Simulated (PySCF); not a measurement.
H₁₈N₆Ru (SMILES [NH3]->[Ru+2](<-[NH3])(<-[NH3])(<-[NH3])(<-[NH3])<-[NH3]), charge +2, singlet, at a GFN2-xTB geometry (such geometries of metal compounds can be far from the true shape) (all electrons, no relativity).

Here is a job for PySCF.
```python
from pyscf import gto, scf, dft

mol = gto.M(
    atom='''
Ru    0.00462943   -0.00058800    0.00335853
N     0.99043295   -1.37579064    1.39118793
H     0.65167097   -1.30386002    2.35215141
H     1.99637442   -1.20150207    1.43826666
H     0.88591805   -2.35759997    1.12877292
N    -1.15937766   -1.66259676   -0.81600610
H    -1.52854599   -2.26180887   -0.07499407
H    -0.61620294   -2.27339559   -1.42881025
H    -1.97020342   -1.36568477   -1.36167262
N    -1.60354128    0.36394079    1.44214700
H    -1.65054812   -0.32984214    2.19032519
H    -2.52018849    0.34676213    0.99061613
H    -1.53358137    1.27212561    1.90469547
N     1.57453148   -0.37018856   -1.47538449
H     1.18305053   -0.51694466   -2.40793179
H     2.13485743   -1.19947319   -1.27046645
H     2.23775448    0.40066246   -1.57169737
N     1.15615391    1.64318823    0.87544948
H     1.14935063    1.60402973    1.89665205
H     0.79538583    2.56574974    0.62570318
H     2.14109705    1.64373319    0.60489045
N    -0.93109016    1.39783727   -1.39551201
H    -1.40664090    0.94154025   -2.17589891
H    -0.24068151    2.02159525   -1.81826909
H    -1.62738963    2.00308744   -0.95674193
''',
    basis='3-21g',
    charge=2,
    verbose=3,
)

mf = dft.RKS(mol)
mf.xc = 'r2scan'
mf.kernel()
```

Task: What does this run give for the total energy, nuclear repulsion energy, HOMO-LUMO gap, Mulliken (on the basis functions themselves) charges in atom order, HOMO energy, number of basis functions?

Result: 
The total energy is -4759.7879 Eh and the nuclear repulsion energy is 898.0312 Eh. The HOMO-LUMO gap is 2.86 eV and the Mulliken (on the basis functions themselves) charges in atom order is Ru1 0.37, N2 -0.83, H3 0.37, H4 0.37, H5 0.37, N6 -0.83, H7 0.37, H8 0.37, H9 0.37, N10 -0.83, H11 0.37, H12 0.37, H13 0.37, N14 -0.83, H15 0.37, H16 0.37, H17 0.37, N18 -0.83, H19 0.37, H20 0.37, H21 0.37, N22 -0.83, H23 0.37, H24 0.37, H25 0.37. The HOMO energy comes out as -10.32 eV and the number of basis functions is 126.
